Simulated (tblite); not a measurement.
Compound: C7H7O (doublet state).
SMILES with atom numbers: `[H]/[C:1]=[CH:2]\[C:3]1=[CH:4][CH2:5][CH2:6][C:7]1=[O:8]` (hydrogens: H9 on C1; H10 on C2; H11 on C4; H12, H13 on C5; H14, H15 on C6)

A start from a force field or distance geometry was refined with GFN2-xTB geometry optimisation, gas phase in tblite. Values at the start:

```
 coordinate    start
      C1=C2  1.342 Å
      C1–H9  1.080 Å
      C2–C3  1.456 Å
     C2–H10  1.084 Å
      C3=C4  1.323 Å
      C3–C7  1.485 Å
      C4–C5  1.485 Å
     C4–H11  1.102 Å
      C5–C6  1.517 Å
     C5–H12  1.130 Å
      C6–C7  1.495 Å
     C6–H14  1.103 Å
      C7=O8  1.251 Å
   C1–C2–C3   122.1°
   C2–C3–C4   126.1°
   C2–C3–C7   127.0°
   C3–C7–C6   104.2°
   C4–C3–C7   106.9°
   C4–C5–C6   101.1°
   C5–C6–C7   100.2°
   C6–C7–O8   129.8°
C2–C3–C7–C6    -156°
C3–C4–C5–C6     -23°
C4–C5–C6–C7      36°
C5–C6–C7–O8     143°
```

Problem. How do these coordinates change at the GFN2-xTB level?

Solution. 
```json
{"coordinate": "C1=C2", "GFN2-xTB (Å or °)": "1.297", "change": "-0.045"}
{"coordinate": "C7=O8", "GFN2-xTB (Å or °)": "1.206", "change": "-0.045"}
{"coordinate": "C5–H12", "GFN2-xTB (Å or °)": "1.092", "change": "-0.038"}
{"coordinate": "C4–H11", "GFN2-xTB (Å or °)": "1.076", "change": "-0.026"}
{"coordinate": "C6–C7", "GFN2-xTB (Å or °)": "1.519", "change": "+0.024"}
{"coordinate": "C3=C4", "GFN2-xTB (Å or °)": "1.341", "change": "+0.018"}
{"coordinate": "C1–H9", "GFN2-xTB (Å or °)": "1.065", "change": "-0.015"}
{"coordinate": "C5–C6", "GFN2-xTB (Å or °)": "1.530", "change": "+0.013"}
{"coordinate": "C6–H14", "GFN2-xTB (Å or °)": "1.090", "change": "-0.013"}
{"coordinate": "C2–C3", "GFN2-xTB (Å or °)": "1.467", "change": "+0.011"}
{"coordinate": "C3–C7", "GFN2-xTB (Å or °)": "1.478", "change": "-0.007"}
{"coordinate": "C4–C5", "GFN2-xTB (Å or °)": "1.492", "change": "+0.007"}
{"coordinate": "C2–H10", "GFN2-xTB (Å or °)": "1.087", "change": "+0.003"}
{"coordinate": "C2–C3–C7", "GFN2-xTB (Å or °)": "119.7", "change": "-7.3"}
{"coordinate": "C5–C6–C7", "GFN2-xTB (Å or °)": "105.7", "change": "+5.5"}
{"coordinate": "C1–C2–C3", "GFN2-xTB (Å or °)": "127.1", "change": "+5.0"}
{"coordinate": "C2–C3–C4", "GFN2-xTB (Å or °)": "130.2", "change": "+4.1"}
{"coordinate": "C6–C7–O8", "GFN2-xTB (Å or °)": "126.3", "change": "-3.5"}
{"coordinate": "C4–C5–C6", "GFN2-xTB (Å or °)": "104.4", "change": "+3.3"}
{"coordinate": "C4–C3–C7", "GFN2-xTB (Å or °)": "110.1", "change": "+3.2"}
{"coordinate": "C3–C7–C6", "GFN2-xTB (Å or °)": "106.9", "change": "+2.7"}
{"coordinate": "C5–C6–C7–O8", "GFN2-xTB (Å or °)": "180", "change": "+37"}
{"coordinate": "C4–C5–C6–C7", "GFN2-xTB (Å or °)": "0", "change": "-36"}
{"coordinate": "C2–C3–C7–C6", "GFN2-xTB (Å or °)": "180", "change": "-24"}
{"coordinate": "C3–C4–C5–C6", "GFN2-xTB (Å or °)": "0", "change": "+23"}
```

The energy falls by 15.4 kcal/mol over 94 L-BFGS steps, the largest force on an atom goes from 3.80 to 0.008 eV/Å, and the atoms move by 0.476 Å rms after alignment. Among the bonds, C1=C2 and C7=O8 change most and about equally (-0.045 Å). Bonds longer at the end by more than 0.005 Å: 5 of 15; shorter: 9. Among the dihedrals that turn most is H12–C5–C6–H15, from 168° to 121°. Rotational constants go from 3469, 1905, 1289 to 3450, 1896, 1242 MHz.

On one thread, Arm Neoverse V1 (aarch64), no GPU, shared host, this took 0.51 s of wall time.

Its GFN2-xTB frequencies are all real (lowest 66 cm⁻¹).

One conformer stands for the species.

All values are computed, not measured.
